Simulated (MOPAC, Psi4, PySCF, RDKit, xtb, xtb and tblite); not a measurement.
Two geometries of SMILES CCc1ccc(O)s1 (C6H8OS), singlet, relaxed at GFN2-xTB with one dihedral held; other torsions can differ between them too.

Structure A

```
16

C     -2.2971     0.7861     0.4893
C     -1.6175    -0.0667    -0.5837
C     -0.1608    -0.2264    -0.3122
C      0.5074    -1.3239     0.1196
C      1.8982    -1.1155     0.2909
C      2.2711     0.1503    -0.0263
O      3.4986     0.7261     0.0219
S      0.9209     1.1288    -0.5044
H     -2.1795     0.3263     1.4679
H     -1.8509     1.7774     0.5174
H     -3.3584     0.8868     0.2766
H     -2.0773    -1.0568    -0.6136
H     -1.7595     0.4064    -1.5583
H      0.0302    -2.2697     0.3055
H      2.5841    -1.8751     0.6232
H      4.0392     0.2994     0.6963
```

Structure B

```
16

C      2.2798     0.7876     0.5008
C      1.6263    -0.0730    -0.5824
C      0.1646    -0.2335    -0.3412
C     -0.5091    -1.3205     0.1090
C     -1.9045    -1.1184     0.2414
C     -2.2870     0.1328    -0.1140
O     -3.5229     0.6716    -0.0074
S     -0.9147     1.1077    -0.5940
H      2.1410     0.3332     1.4791
H      1.8319     1.7787     0.5138
H      3.3455     0.8893     0.3110
H      2.0879    -1.0626    -0.5951
H      1.7892     0.3943    -1.5569
H     -0.0297    -2.2573     0.3312
H     -2.5964    -1.8670     0.5801
H     -3.8207     1.0405    -0.8477
```

**Question.** Which is lower in energy at the level Psi4 with B3LYP-D3(BJ)/def2-SVP // GFN2-xTB, and by how much?

**Answer.** A is lower, by 2.42 kJ/mol (dihedral S8–C6–O7–H16: 150° in A, 60° in B).

E(B) − E(A) in kJ/mol at the other levels, on the same two geometries: GFN2-xTB (xtb and tblite) 0.64; MMFF94 // GFN2-xTB (RDKit) 8.18; B3LYP/def2-SVP // GFN2-xTB (Psi4) 2.48; PBE/def2-SVP // GFN2-xTB (Psi4) 2.30; PBE-D3(BJ)/def2-SVP // GFN2-xTB (Psi4) 2.29; UFF // GFN2-xTB (RDKit) 11.28; PM6, restricted, heats of formation // GFN2-xTB (MOPAC) 4.32; PM3, restricted, heats of formation // GFN2-xTB (MOPAC) 6.52; GFN1-xTB // GFN2-xTB (xtb) 1.60; restricted B3LYP/6-31G*, spherical d, density fitting // GFN2-xTB (PySCF) 1.25; restricted Hartree-Fock/STO-3G // GFN2-xTB (PySCF) 9.52; restricted Hartree-Fock/LANL2DZ, with its core potentials past Ne // GFN2-xTB (PySCF) 0.04; restricted B3LYP/6-311+G**, spherical d, density fitting // GFN2-xTB (PySCF) 0.37.
